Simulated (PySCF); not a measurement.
CHAlFNO₂ (SMILES O=C=[N][Al]([OH])[F]), singlet, at a GFN2-xTB geometry (such geometries of metal compounds can be far from the true shape); PySCF with HF/6-31G, IEF-PCM(water).

A correct input:

The PySCF input:
```python
from pyscf import gto, scf, solvent

mol = gto.Mole()
mol.atom = '''
    Al   -0.02730060   -0.83826143    0.39221158
    F    -1.48632784   -1.55279456    0.15282144
    N     0.19648910    0.78527448   -0.29912443
    C     0.11475895    1.84469120   -0.84125715
    O     0.07862349    2.87773679   -1.35248887
    O     1.13710647   -1.60871957    1.22800852
    H     1.94204128   -1.84465675    1.66311314
'''
mol.basis = '6-31g'
mol.verbose = 4
mol.build()

mf = scf.RHF(mol)
mf = mf.PCM()
mf.with_solvent.method = 'IEF-PCM'
mf.with_solvent.eps = 78.3553
mf.kernel()
```

It converges to -584.03412 Eh.

Edit:
```diff
 mf.with_solvent.method = 'IEF-PCM'
-mf.with_solvent.eps = 78.3553
+mf.with_solvent.eps = 'water'
 mf.kernel()
```

Task: What happens when this is run?

Result: Eps was given the solvent's name. The program stops before any SCF cycle: `TypeError: unsupported operand type(s) for -: 'str' and 'float'`.

Edit:
```diff
 mf = mf.PCM()
-mf.with_solvent.method = 'IEF-PCM'
+mf.with_solvent.method = 'IEFPCM-SMD'
 mf.with_solvent.eps = 78.3553
```

Task: What happens when this is run?

Result: The model's name is misspelt. The program stops before any SCF cycle: `RuntimeError: Unknown implicit solvent model: IEFPCM-SMD`.
